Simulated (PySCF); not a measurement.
A survey of 15N NMR shifts

PySCF calculation with coordinates at the GFN2-xTB level and GIAO PBE0/pcSseg-1 shieldings; no relativistic terms, one averaged value for each set of equivalent atoms, a single conformation, gas phase.

Shieldings were converted by a linear fit to measured shifts: 15N (scatter 6.3 ppm rms vs CH3NO2, solution or neat liquid). A few per cent of atoms miss by over 2 rms, more outside the fitted compound classes.

Question: Give the 15N shifts of `C#C[SiH2][Si@H]1C[C@H](C#N)C1`, `CCn1nnc(C)c1C`, `C=NN=C`, `CCc1cnn(CC)n1`, `CC[C@@H](C)n1nccn1`, `CCCCn1ccnn1`.

Answer: 
```json
{"compound": "C#C[SiH2][Si@H]1C[C@H](C#N)C1", "environment": "nitrile nitrogen", "δ (ppm)": "-120.3"}
{"compound": "[CH3:1][CH2:2][n:3]1[n:4][n:5][c:6]([CH3:7])[c:8]1[CH3:9]", "environment": "N4: pyridine-type nitrogen of an azole", "δ (ppm)": "-30.2"}
{"compound": "[CH3:1][CH2:2][n:3]1[n:4][n:5][c:6]([CH3:7])[c:8]1[CH3:9]", "environment": "N5: pyridine-type nitrogen of an azole", "δ (ppm)": "-39.0"}
{"compound": "[CH3:1][CH2:2][n:3]1[n:4][n:5][c:6]([CH3:7])[c:8]1[CH3:9]", "environment": "N3: pyrrole-type ring nitrogen", "δ (ppm)": "-142.3"}
{"compound": "C=NN=C", "environment": "imine nitrogen (×2)", "δ (ppm)": "-24.5"}
{"compound": "[CH3:1][CH2:2][c:3]1[cH:4][n:5][n:6]([CH2:7][CH3:8])[n:9]1", "environment": "N5: pyridine-type nitrogen of an azole", "δ (ppm)": "-58.2"}
{"compound": "[CH3:1][CH2:2][c:3]1[cH:4][n:5][n:6]([CH2:7][CH3:8])[n:9]1", "environment": "N9: pyridine-type nitrogen of an azole", "δ (ppm)": "-65.8"}
{"compound": "[CH3:1][CH2:2][c:3]1[cH:4][n:5][n:6]([CH2:7][CH3:8])[n:9]1", "environment": "N6: pyrrole-type ring nitrogen", "δ (ppm)": "-136.5"}
{"compound": "[CH3:1][CH2:2][C@@H:3]([CH3:4])[n:5]1[n:6][cH:7][cH:8][n:9]1", "environment": "N6/9: pyridine-type nitrogen of an azole (×2)", "δ (ppm)": "-64.8"}
{"compound": "[CH3:1][CH2:2][C@@H:3]([CH3:4])[n:5]1[n:6][cH:7][cH:8][n:9]1", "environment": "N5: pyrrole-type ring nitrogen", "δ (ppm)": "-127.8"}
{"compound": "[CH3:1][CH2:2][CH2:3][CH2:4][n:5]1[cH:6][cH:7][n:8][n:9]1", "environment": "N9: pyridine-type nitrogen of an azole", "δ (ppm)": "-22.3"}
{"compound": "[CH3:1][CH2:2][CH2:3][CH2:4][n:5]1[cH:6][cH:7][n:8][n:9]1", "environment": "N8: pyridine-type nitrogen of an azole", "δ (ppm)": "-39.2"}
{"compound": "[CH3:1][CH2:2][CH2:3][CH2:4][n:5]1[cH:6][cH:7][n:8][n:9]1", "environment": "N5: pyrrole-type ring nitrogen", "δ (ppm)": "-143.8"}
```

Timing: 6 timed runs behind this (PBE0/pcSseg-1 NMR shielding; inputs of 8 to 20 atoms) took 4.6 s to 2.8 min of wall time each (median 67 s), on one thread of Arm Neoverse N1 or Intel Xeon Platinum 8488C (where recorded). Some hosts were shared, so the times are rough.
